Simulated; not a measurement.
Reactions of BH₅OSSi, SMILES `[SiH3]OBS`.

Isolated molecules relaxed with PBE0-D4/def2-TZVP; ΔE leaves out vibrations. CBS: MP2 limit from def2 TZ/QZ plus the TZ coupled-cluster correction, frozen cores. This one scheme is used for every species. def2 core potentials past Kr. For Mg, Sn outer-core shells are correlated without core-valence functions, which leaves a few kJ/mol of doubt a bond. One conformer a species, not always the lowest.

(1) Order these by ΔE at CCSD(T)/CBS, lowest first. (Best estimate.)
A. `[SiH3]OBS` + `[OH][Sn][OH]` → `[OH][Sn][O][SiH3]` + `OBS`
B. `[SiH3]OBS` + `[OH][Mg][Cl]` → `[SiH3][O][Mg][Cl]` + `OBS`
C. `[SiH3]OBS` + `OC(F)[SiH3]` → `FC([SiH3])O[SiH3]` + `OBS`
D. `[SiH3]OBS` + PH₃ → `PBS` + `O[SiH3]`
E. `[SiH3]OBS` + `NN` → `NN[SiH3]` + `OBS`
F. `[SiH3]OBS` + CH₃OH → `COBS` + `O[SiH3]`

Largest T1 diagnostic: 0.018, for `[OH][Sn][OH]`.

Answers

(1) B (-8.9 kcal/mol), A (-5.3 kcal/mol), F (-1.9 kcal/mol), C (+0.5 kcal/mol), E (+10.8 kcal/mol), D (+23.1 kcal/mol).

Wall times of runs on species here: PBE0-D4/def2-TZVP vibrational analysis (14 runs), 8.5 s to 2.6 min each. They ran on 2 to 4 threads of various Arm Neoverse and Intel Xeon processors (where recorded). Some shared hosts; development build.
